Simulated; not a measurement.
Results of a calculation; reference values are marked as such.
Cm V, configuration [Rn] 5f6.

Level of theory: scalar-relativistic Kohn-Sham, BLYP, spin-polarised, spherical densities, finite nucleus; open shells are filled with parallel spins first (spin-orbit coupling, left out, can overturn this in heavy ions); Fermi nuclear charge, rms radius 5.8153 fm (a radial shooting solver on a logarithmic mesh with Libxc functionals).

Energy parts (eV):
| part | energy |
|---|---|
| total | -848939.06 |
| kinetic | 1015884.16 |
| electron-nucleus | -2160902.89 |
| Hartree | 309953.32 |
| exchange-correlation | -13873.65 |

Orbitals (lengths in bohr, moments of r in powers of bohr; r(90%) holds 90 % of the orbital's charge):
orbital,occ.,eigenvalue (eV),<r^4>,<1/r>,r(90%)
1s up,1,-128753.2,1.557e-07,132.6,0.0238
1s down,1,-128753.2,1.557e-07,132.6,0.0238
2s up,1,-24512.72,0.00002087,31.29,0.0841
2s down,1,-24512.70,0.00002087,31.29,0.0841
2p up,3,-20069.12,0.00001984,25.51,0.0830
2p down,3,-20069.09,0.00001984,25.51,0.0830
3s up,1,-6307.779,0.0007340,11.49,0.204
3s down,1,-6307.007,0.0007339,11.49,0.204
3p up,3,-5086.286,0.0009043,9.879,0.215
3p down,3,-5085.473,0.0009042,9.880,0.215
3d up,5,-4091.921,0.0007023,9.118,0.203
3d down,5,-4091.283,0.0007021,9.119,0.203
4s up,1,-1679.846,0.01450,5.030,0.427
4s down,1,-1679.346,0.01450,5.029,0.427
4p up,3,-1281.296,0.02057,4.376,0.467
4p down,3,-1280.879,0.02056,4.376,0.467
4d up,5,-903.2500,0.02551,3.952,0.495
4d down,5,-902.7866,0.02547,3.952,0.495
4f up,7,-511.4946,0.02741,3.613,0.505
4f down,7,-510.7541,0.02731,3.613,0.504
5s up,1,-415.2643,0.2472,2.301,0.865
5s down,1,-412.8159,0.2448,2.308,0.862
5p up,3,-289.4406,0.4109,1.973,0.983
5p down,3,-286.2876,0.4068,1.981,0.981
5d up,5,-162.9701,0.7987,1.653,1.16
5d down,5,-159.2469,0.7954,1.660,1.16
5f up,6,-47.3660,4.411,1.147,1.78
5f down,0,-43.7115,5.018,1.133,1.83
6s up,1,-95.8672,5.279,1.007,1.86
6s down,1,-92.5788,5.506,0.9954,1.88
6p up,3,-64.0319,11.70,0.8115,2.28
6p down,3,-61.6269,12.52,0.7962,2.32

The highest occupied level is 5f up at -47.366 eV. The electron density at the nucleus is 9.655e+06 e/bohr^3 (large components only). Summed over all electrons, <r^2> = 46.24 bohr^2, which gives a Langevin (diamagnetic) susceptibility term of -36.6 x 10^-6 cm^3/mol. The density falls to 0.001 e/bohr^3 at r = 3.30 bohr. The spin density at the nucleus is -20.15 e/bohr^3 (1s 0.06, 2s -2.97, 3s -21.77, 4s 20.79, 5s -82.36, 6s 66.11). Spin moment in Bohr magnetons: 6.

Run time: the calculation behind this took 0.36 s of wall time on one thread (processor not recorded).
